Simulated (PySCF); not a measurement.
**Ionisation energy of Sg⁶⁹⁺ by level of theory**

Sg⁶⁹⁺ [Kr] 4d1 (2D) → Sg⁷⁰⁺ [Kr] (1S), as a difference of total energies. Calculation: PySCF 2.14, in an uncontracted even-tempered set (17 s from 12 bohr⁻², ratio 2.5; 14 p from 16 bohr⁻², ratio 2.5; 8 d from 16 bohr⁻², ratio 2.5; 4 f from 64 bohr⁻², ratio 2.7; 3 g from 96 bohr⁻², ratio 2.7); scalar relativity by spin-free X2C-1e. Correlated levels: outer shells: [Ar] 3d10 frozen; virtual orbitals above 40 to 60 times the deepest correlated orbital energy dropped. The calculations carry no spin-orbit coupling.

| method | ionisation energy (eV) |
| --- | --- |
| UHF | 4961.0 |
| LDA | 4964.4 |
| PBE | 4964.8 |
| PBE0 | 4964.3 |
| r2SCAN | 4963.5 |
| B97-3 | 4964.7 |
| revPBE | 4964.9 |
| MP2 (outer shells) | 4960.8 |
| SCS-MP2 (outer shells) | 4960.8 |

A first-order spin-orbit estimate (lowest level to lowest level, LS coupling) adds 73.326 eV.

Breit and QED terms and the two-electron picture change are absent.

First order in ζ underestimates the shift of j = l − 1/2 levels at high Z.

For comparison: 5030 ± 50 eV (theoretical estimate listed by NIST; NIST Atomic Spectra Database, ionization energies).
